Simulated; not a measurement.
Values are calculated unless marked as measured or tabulated.
Species: neutral nobelium. Configuration: [Rn] 5f14 7s2.

Level of theory: non-relativistic Kohn-Sham, exchange-only B88, spin-polarised, spherical densities, point nucleus; relativity is left out, which matters for an element this heavy (a radial shooting solver on a logarithmic mesh with Libxc functionals).

Energy parts (eV):
part                   energy
total              -892259.28
kinetic             892259.28
electron-nucleus  -2118420.36
Hartree             347838.18
exchange            -13936.38

Orbitals (lengths in bohr, moments of r in powers of bohr):
orbital	occ.	eigenvalue (eV)	<r>
1s	2	-124465.9	0.01481
2s	2	-22032.90	0.06176
2p	6	-21392.67	0.05201
3s	2	-5731.171	0.1525
3p	6	-5410.409	0.1443
3d	10	-4810.650	0.1245
4s	2	-1513.495	0.3196
4p	6	-1359.849	0.3174
4d	10	-1071.765	0.3101
4f	14	-668.0683	0.2905
5s	2	-325.6288	0.6426
5p	6	-262.2307	0.6641
5d	10	-149.1894	0.7213
5f	14	-14.5908	0.9731
6s	2	-39.3387	1.489
6p	6	-22.5300	1.697
7s	2	-2.7989	4.663

The highest occupied level is 7s at -2.799 eV. Virial ratio -V/T = 2.00000. The density falls to 0.001 e/bohr^3 at r = 5.38 bohr. Summed over all electrons, <r^2> = 103.8 bohr^2, which gives a Langevin (diamagnetic) susceptibility term of -82.2 x 10^-6 cm^3/mol. The electron density at the nucleus is 7.687e+05 e/bohr^3.

Timing: the calculation behind this took 0.49 s of wall time on one thread (processor not recorded).
